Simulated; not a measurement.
A geometry optimisation was started from the structure below. C2H4FSi (charge -1), drawn as C=[SiH][CH-]F.

```xyz
8

Si    -0.0959     0.5759     0.1277
C      1.5088    -0.3190     0.0526
F      2.6642     0.3408     0.3061
C     -1.5200    -0.2358    -0.1844
H     -0.1241     2.0072     0.4628
H      1.5299    -1.3717    -0.1939
H     -1.4999    -1.2886    -0.4309
H     -2.4631     0.2912    -0.1400
```
Charge -1, spin multiplicity 1.

Level of theory: B3LYP (VWN5)-D3(BJ)/def2-TZVPD, restricted.

After 8 energy evaluations the energy has fallen by 10.6 kcal/mol and the intended bonds are there. The end point (Cs): first-order saddle, 50i cm⁻¹. The lowest imaginary mode moves mainly H7, H8, H5, C2, H6. The symmetry of the start probably held the run here.
A push along the imaginary mode changes the energy by only -0.01 kcal/mol: the bonds are those of the previous point (now against before: another conformation or arrangement). The end point (C1): minimum.

Final geometry:
```xyz
8

Si    -0.0536     0.4159     0.0553
C      1.5483    -0.2814    -0.0060
F      2.6950     0.4804     0.3633
C     -1.6475    -0.2562    -0.1516
H     -0.0082     1.8828     0.3276
H      1.8371    -1.3071    -0.2031
H     -1.8594    -1.3064    -0.3188
H     -2.4969     0.4132    -0.2419
```

Another start of this set ends 67.5 kcal/mol lower at this level (C/C=[Si-]\F; Cs). Bonds are judged by distance (1.2 times the sum of covalent radii, 1.32 for bridging hydrogen, 1.5 where pieces are held stiffly; atoms across a flat four-ring of two O, N, S or halogen bridges, and doubly bridged s-block atoms, are not joined).
